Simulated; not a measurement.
F (SMILES [F-]), charge -1, singlet (a gas-phase anion; the 1s core is not correlated).

The program was given this input:
Input:
```yaml
crystal:
  periodic: [false, false, false]
  atoms:
    - {symbol: F, position_ang: [0.00000000, 0.00000000, 0.00000000]}
basis:
  gaussian:
    orbitals: aug-cc-pVDZ
total_charge: -1
magnetization: {spin_polarized: false}
correlation: {method: mp2}
```

Task: What is the computed total energy (MP2/aug-cc-pVDZ)?

Result: -99.6659 Eh

Task: What is the computed MP2 correlation energy (MP2/aug-cc-pVDZ)?

Result: -0.2377 Eh

Task: Give the number of basis functions at the level MP2/aug-cc-pVDZ.

Result: 23
